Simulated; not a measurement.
Reactions of CH5ClSeSi, SMILES `C[Se][SiH2]Cl`.

Isolated molecules relaxed with PBE0-D4/def2-TZVP; ΔE leaves out vibrations. CCSD(T)/CBS is the MP2 limit (def2-TZVPP, def2-QZVPP) plus CCSD(T) − MP2 in def2-TZVPP, frozen cores. This one scheme is used for every species. DFT in def2-TZVPP. B3LYP here is the variant with VWN-RPA as its local correlation; programs differ in this. For Ga, Se outer-core shells are correlated without core-valence functions, which leaves a few kJ/mol of doubt a bond. Scalar relativity is left out up to krypton. One conformer a species, not always the lowest.

| reaction | r2SCAN-D4 (kJ/mol) | B3LYP-D4 (kJ/mol) | ωB97M-V (kJ/mol) |
| --- | --- | --- | --- |
| `C[Se][SiH2]Cl` + CH₃NH₂ → `NC[SiH2]Cl` + `C[SeH]` | 73 | 71 | 67 |
| `C[Se][SiH2]Cl` + `CCN` → `CCN[SiH2]Cl` + `C[SeH]` | 0 | -5 | -5 |
| `C[Se][SiH2]Cl` + CH₃NH₂ → `C[Se]CN` + `[SiH3]Cl` | 91 | 90 | 92 |
| `C[Se][SiH2]Cl` + `C=C=N` → `C=C=N[SiH2]Cl` + `C[SeH]` | -3 | -7 | -5 |
| `C[Se][SiH2]Cl` + `[AlH3]` → `C[Se][AlH2]` + `[SiH3]Cl` | -61 | -57 | -58 |
| `C[Se][SiH2]Cl` + CH₃OH → `CO[SiH2]Cl` + `C[SeH]` | -38 | -42 | -42 |
| `C[Se][SiH2]Cl` + `[OH][GaH][OH]` → `C[O][GaH][OH]` + `Cl[SiH2][SeH]` | 61 | 58 | 61 |
| `C[Se][SiH2]Cl` + `BNCC` → `BN(CC)[SiH2]Cl` + `C[SeH]` | 24 | 19 | 17 |
| `C[Se][SiH2]Cl` + `FC(F)F` → `C[Se]C(F)(F)F` + `[SiH3]Cl` | 115 | 117 | 113 |
| `C[Se][SiH2]Cl` + `[BH2][Zn][OH]` → `C[BH][Zn][OH]` + `Cl[SiH2][SeH]` | -52 | -47 | -49 |

**Question.** Give the CCSD(T)/CBS values in the same order. (Estimate.)

**Answer.** The program gave: 73, -1, 94, -2, -59, -37, 65, 19, 122, -46 kJ/mol.

Largest T1 diagnostic: 0.017, for `[BH2][Zn][OH]`.

Wall times of runs on species here (4 to 15 atoms): PBE0-D4/def2-TZVPP single point (23 runs), 0.35 to 5.5 s each on 2 to 4 threads, plus one NVIDIA H100 GPU for one of the runs; PBE0-D4/def2-TZVP vibrational analysis (20 runs), 6 s to 3 min each on 2 to 4 threads, plus one NVIDIA H100 GPU for one of the runs. They ran on various AMD EPYC, Arm Neoverse and Intel Xeon processors (where recorded). Some hosts and some GPUs were shared, so the times are rough. The program was a development build.
